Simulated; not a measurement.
All-electron atom: Cn I in [Rn] 5f14 6d10 7s2 (a chosen configuration; the ground configuration is not known). Calculated with a radial shooting solver on a logarithmic mesh with Libxc functionals: non-relativistic Kohn-Sham, PBE, spin-polarised, spherical densities, point nucleus; relativity is left out, which matters for an element this heavy.

Radial electron density D(r) = 4 pi r^2 rho(r):

r (bohr)   D(r) (e/bohr)
0.000626           4.368
0.0008759          8.088
0.001216           14.44
0.001702           25.37
0.002381           42.68
0.003332           67.61
0.004625           97.83
0.006472           128.0
0.009057           145.4
0.01267            143.5
0.01774            138.1
0.02462            161.0
0.03445            205.9
0.04821            210.9
0.06746            191.7
0.09365            217.1
0.131              193.7
0.1834             164.1
0.2566             163.6
0.3591             78.93
0.4985             78.13
0.6975             53.61
0.9761             25.18
1.366              16.75
1.896              7.144
2.653              2.291
3.713             0.7523
5.195             0.1856
7.27             0.02238
10.09          0.0009485

D(r) has 5 maxima, at r = 0.0102, 0.0417, 0.102, 0.224, 0.523 bohr, and minima at 0.0168, 0.0664, 0.171, 0.408 bohr, inside which lie 1.87, 11.39, 31.71, 61.95 electrons.

Cost: the calculation behind this needed 0.27 s of wall time on one thread (processor not recorded).
